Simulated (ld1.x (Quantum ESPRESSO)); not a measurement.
**Reading a pseudo-wave (nobelium (No))**

Columns: radius, all-electron u(r) and pseudo u(r) of the 6d shell (level -6.30 eV) of nobelium in the configuration [Rn] 5f14 6d0 7s1 7p0; LDA (PZ), scalar-relativistic, TM scheme, ld1.x (Quantum ESPRESSO) 7.5.

```
r (bohr)  all-electron   pseudo
   0.200       -0.1376  -0.0030
   0.400        0.0886  -0.0225
   0.600        0.2325  -0.0698
   0.800        0.0833  -0.1464
   1.000       -0.1317  -0.2441
   1.200       -0.3115  -0.3482
   1.400       -0.4387  -0.4429
   1.600       -0.5208  -0.5170
   1.800       -0.5692  -0.5663
   2.000       -0.5934  -0.5924
   2.200       -0.6007  -0.6006
   2.400       -0.5961  -0.5961
   2.600       -0.5831  -0.5831
   2.800       -0.5643  -0.5643
   3.000       -0.5417  -0.5417
   3.200       -0.5165  -0.5165
   3.400       -0.4896  -0.4896
   3.600       -0.4619  -0.4619
   3.800       -0.4339  -0.4339
   4.000       -0.4059  -0.4059
   4.200       -0.3784  -0.3784
   4.400       -0.3516  -0.3516
   4.600       -0.3257  -0.3257
   4.800       -0.3008  -0.3008
   5.000       -0.2770  -0.2770
   5.200       -0.2546  -0.2546
```

How many radial nodes do the two functions have?

The all-electron 6d function has n − l − 1 = 3 (the table is too coarse to show those close to the nucleus); the pseudo-wave has 0, since the states of the same l below it are removed with the core.

At about which radius was the pseudo-wave matched?

2.60 bohr. The columns agree to 0.0005 from 2.20 bohr on; several derivatives are matched, so the curves merge somewhat inside the radius.

Is the pseudo-wave norm-conserving?

Yes: the TM scheme keeps the norm inside the radius equal to the all-electron one, which fixes the energy derivative of the logarithmic derivative at the level.

The calculation behind this took 3 s of wall time on one thread (processor not recorded).
